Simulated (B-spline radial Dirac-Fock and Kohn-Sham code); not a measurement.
**Elastic scattering of 444 eV electrons by neutral protactinium**

Level of theory: relativistic (Dirac) partial waves in the static field of the Dirac-Fock atom with Furness-McCarthy exchange, without polarisation or absorption potentials; a radial finite-basis atomic code.

| θ (°) | dσ/dΩ (Å²/sr) | Sherman function |
| --- | --- | --- |
| 0 | 90.3 | 0.000 |
| 0.5 | 89.6 | 0.000 |
| 1 | 87.4 | 0.000 |
| 2 | 79.3 | 0.000 |
| 4 | 55.2 | 0.000 |
| 8 | 18.4 | 0.001 |
| 12 | 6.71 | 0.006 |
| 16 | 3.48 | 0.015 |
| 24 | 1.42 | 0.019 |
| 32 | 0.426 | -0.026 |
| 45 | 0.201 | -0.047 |
| 60 | 0.311 | 0.104 |
| 75 | 0.00761 | 0.806 |
| 90 | 0.146 | -0.187 |
| 105 | 0.123 | -0.136 |
| 120 | 0.00181 | -0.129 |
| 135 | 0.0690 | 0.016 |
| 150 | 0.0101 | -0.180 |
| 165 | 0.156 | -0.017 |
| 180 | 0.377 | 0.000 |

Q: What integrated cross sections go with this distribution?

A: The total elastic cross section is 6.30 Å², the first transport cross section 1.23 Å² and the second, weighted with (3/2) sin²θ, 1.78 Å². The mean deflection is ⟨1 − cos θ⟩ = 0.196, and 8.2 % of the collisions scatter beyond 90°.

On this grid of angles the cross section has minima near 45°, 75°, 120°, 150°, from interference among the few low partial waves with large phase shifts.

Values without a named source are computed, but for edge energies of neutral atoms, which are taken from tables.
